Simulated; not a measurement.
Someone meant to run CCSD/STO-3G on H$_{8}$PSi$_{3}$ (SMILES [SiH2]P([SiH3])[SiH3]), doublet, geometry from GFN2-xTB.

The program was given this input:
Input:
```yaml
crystal:
  periodic: [false, false, false]
  atoms:
    - {symbol: Si, position_ang: [-0.53553481, 1.95659748, -0.18433632]}
    - {symbol: P, position_ang: [-0.18297106, -0.03455366, 0.70585406]}
    - {symbol: Si, position_ang: [1.95119675, -0.44171437, 0.23864680]}
    - {symbol: Si, position_ang: [-1.28042654, -1.37952794, -0.68048368]}
    - {symbol: H, position_ang: [-1.97115061, 2.23838223, -0.07004645]}
    - {symbol: H, position_ang: [0.19729997, 2.93848098, 0.62251224]}
    - {symbol: H, position_ang: [2.24448884, -1.78709677, 0.72598334]}
    - {symbol: H, position_ang: [2.72504487, 0.56655955, 0.95728692]}
    - {symbol: H, position_ang: [2.22169908, -0.35381557, -1.19799027]}
    - {symbol: H, position_ang: [-2.68284589, -0.97943007, -0.60603474]}
    - {symbol: H, position_ang: [-0.79563989, -1.25598825, -2.05686705]}
    - {symbol: H, position_ang: [-1.08762608, -2.74375946, -0.19623004]}
basis:
  gaussian:
    orbitals: STO-3G
magnetization: {spin_polarized: true, initial_magnetization: 1}
correlation: {method: ccsd, frozen_orbitals: {"Si": 0}}
```

Output, abridged:

```
Functional definition: HF
Error: "frozen_orbitals" has no count for P
```

### Question
Find the mistake and give the fix.

### Answer
frozen_orbitals names only one element. The program stops before any SCF cycle: `Error: "frozen_orbitals" has no count for P`. Mend: name every element, or drop it.
```diff
 magnetization: {spin_polarized: true, initial_magnetization: 1}
-correlation: {method: ccsd, frozen_orbitals: {"Si": 0}}
+correlation: {method: ccsd}
```
The mended run converges to -1198.56950 Eh.
